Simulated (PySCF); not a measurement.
Intended: H2O4P, charge -1, singlet, geometry from GFN2-xTB (a state made from the parent by changing its charge), B3LYP/3-21G run with PySCF.

The PySCF input:
```python
from pyscf import gto, scf, dft

mol = gto.M(
    atom='''
O    -0.732586   -0.863303   -1.096222
P    -0.171924   -0.044746    0.008456
O    -0.955679    0.423908    1.179262
O     0.572162    1.300362   -0.647778
O     1.189191   -0.841944    0.561144
H     0.586561    1.868264    0.117498
H     1.407585   -1.349258   -0.215582
''',
    basis='3-21g',
    charge=-1,
    spin=0,
    verbose=4,
)

mf = dft.RKS(mol)
mf.xc = 'b3lyp'
mf.max_cycle = 4
mf.kernel()
```

It wrote (shortened):

```
number of NR cGTOs = 53
basis = 3-21g
ecp = {}

******** <class 'pyscf.dft.rks.RKS'> ********
method = RKS
initial guess = minao
damping factor = 0
level_shift factor = 0
DIIS = <class 'pyscf.scf.diis.CDIIS'>
diis_start_cycle = 1
diis_space = 8
diis_damp = 0
SCF conv_tol = 1e-09
SCF conv_tol_grad = None
SCF max_cycles = 4
direct_scf = True
direct_scf_tol = 1e-13
XC library pyscf.dft.libxc version 7.1.2
    S. Lehtola, C. Steigemann, M. J. T. Oliveira, and M. A. L. Marques,  SoftwareX 7, 1–5 (2018)
XC functionals = b3lyp
    P. J. Stephens, F. J. Devlin, C. F. Chabalowski, and M. J. Frisch,  J. Phys. Chem. 98, 11623 (1994)
radial grids:
    Treutler-Ahlrichs [JCP 102, 346 (1995); DOI:10.1063/1.469408] (M4) radial grids

becke partition: Becke, JCP 88, 2547 (1988); DOI:10.1063/1.454033
pruning grids: <function nwchem_prune>
grids dens level: 3
symmetrized grids: False
atomic radii adjust function: <function treutler_atomic_radii_adjust>
small_rho_cutoff = 0
Set gradient conv threshold to 3.16228e-05
Initial guess from minao.
tot grids = 95128
init E= -640.708966569835
  HOMO = -0.412499247806962  LUMO = -0.00872459527343983  gap/eV = 10.98727
cycle= 1 E= -639.653512677848  delta_E= 1.06  |g|=  1.5  |ddm|= 2.86
  HOMO = 0.147387207866002  LUMO = 0.292818203202835  gap/eV = 3.95738
cycle= 2 E= -639.262487663427  delta_E= 0.391  |g|= 2.06  |ddm|= 3.05
  HOMO = -0.0367962255742174  LUMO = 0.282968931601034  gap/eV = 8.70125
cycle= 3 E= -640.036780195274  delta_E= -0.774  |g|= 0.346  |ddm|= 2.06
  HOMO = -0.0254224239750807  LUMO = 0.270983067217302  gap/eV = 8.06560
cycle= 4 E= -640.058679059707  delta_E= -0.0219  |g|= 0.0592  |ddm|= 0.321
SCF not converged.
SCF energy = -640.058679059707
```

**Question.** What went wrong, and how is it mended?

**Answer.** max_cycle is too small for the SCF. The run doesn't converge: `SCF not converged.`. Mend: leave the default of 50.
```diff
 mf.xc = 'b3lyp'
-mf.max_cycle = 4
 mf.kernel()
```
The mended run converges to -640.05925 Eh.
